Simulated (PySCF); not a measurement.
Atoms are numbered as in `[CH3:1][O:2][c:3]1[c:4]([CH3:5])[cH:6][cH:7][c:8]2[c:9]1[CH2:10][CH2:11]2`. Each H is labelled by its parent atom.

Computed data (PySCF): geometry: GFN2-xTB, NMR shieldings at PBE0/pcSseg-1/GIAO. Gas phase, single conformer, fast rotation and ring inversion assumed for equivalent nuclei, relativity neglected.

δ = σ(ref) − σ, references computed at the same level: 13C (186.93 ppm) vs TMS.

Do the 13C shifts follow the atomic charges (in e)? Tabulate both.

Results:


```json
{"atoms": "C3", "hybridisation": "sp2", "δ (ppm)": "158.5", "σ para (ppm)": "-225", "Hirshfeld": "+0.07", "IAO": "+0.18", "Mulliken": "+0.33", "ESP-fitted": "+0.04"}
{"atoms": "C8", "hybridisation": "sp2", "δ (ppm)": "149.6", "σ para (ppm)": "-228", "Hirshfeld": "-0.01", "IAO": "+0.01", "Mulliken": "-0.18", "ESP-fitted": "+0.08"}
{"atoms": "C6", "hybridisation": "sp2", "δ (ppm)": "134.7", "σ para (ppm)": "-200", "Hirshfeld": "-0.06", "IAO": "-0.16", "Mulliken": "-0.02", "ESP-fitted": "-0.26"}
{"atoms": "C4", "hybridisation": "sp2", "δ (ppm)": "130.8", "σ para (ppm)": "-208", "Hirshfeld": "-0.01", "IAO": "-0.02", "Mulliken": "-0.40", "ESP-fitted": "+0.14"}
{"atoms": "C9", "hybridisation": "sp2", "δ (ppm)": "127.9", "σ para (ppm)": "-204", "Hirshfeld": "-0.03", "IAO": "-0.08", "Mulliken": "-0.24", "ESP-fitted": "+0.06"}
{"atoms": "C7", "hybridisation": "sp2", "δ (ppm)": "119.7", "σ para (ppm)": "-186", "Hirshfeld": "-0.07", "IAO": "-0.19", "Mulliken": "-0.07", "ESP-fitted": "-0.35"}
{"atoms": "C1", "hybridisation": "sp3", "δ (ppm)": "57.8", "σ para (ppm)": "-117", "Hirshfeld": "-0.03", "IAO": "-0.20", "Mulliken": "-0.02", "ESP-fitted": "-0.31"}
{"atoms": "C10", "hybridisation": "sp3", "δ (ppm)": "30.8", "σ para (ppm)": "-94", "Hirshfeld": "-0.07", "IAO": "-0.26", "Mulliken": "-0.09", "ESP-fitted": "-0.21"}
{"atoms": "C11", "hybridisation": "sp3", "δ (ppm)": "30.5", "σ para (ppm)": "-101", "Hirshfeld": "-0.07", "IAO": "-0.27", "Mulliken": "-0.08", "ESP-fitted": "-0.13"}
{"atoms": "C5", "hybridisation": "sp3", "δ (ppm)": "21.1", "σ para (ppm)": "-78", "Hirshfeld": "-0.13", "IAO": "-0.42", "Mulliken": "-0.10", "ESP-fitted": "-0.44"}
```

Correlation coefficients of δ with charge over these carbons: Hirshfeld +0.71, IAO +0.87, Mulliken +0.08, ESP-fitted +0.62; with the paramagnetic shielding -0.99. Among the 6 sp2 carbons alone: Hirshfeld +0.86, IAO +0.87, Mulliken +0.60, ESP-fitted +0.47. With so few points, grouped by hybridisation, these coefficients are fragile. Charge is one influence among several: hybridisation and low-lying excitations act through the paramagnetic term.

Shifts are as computed. Against solution values, carbons near 30 ppm lie about +3 ppm off and those near 130 ppm about +5 ppm. Of 1211 compounds with measured shifts, 218 miss one by over three times the rms of a fit or turn the order of signals round; such compounds aren't used in these exercises.

Timing: the PBE0/pcSseg-1 NMR shielding run behind this (23 atoms in its input) took 57 s (wall time) on one thread of Arm Neoverse V1, with a peak memory of 1.2 GiB. The host was shared with other jobs, which can slow a run.
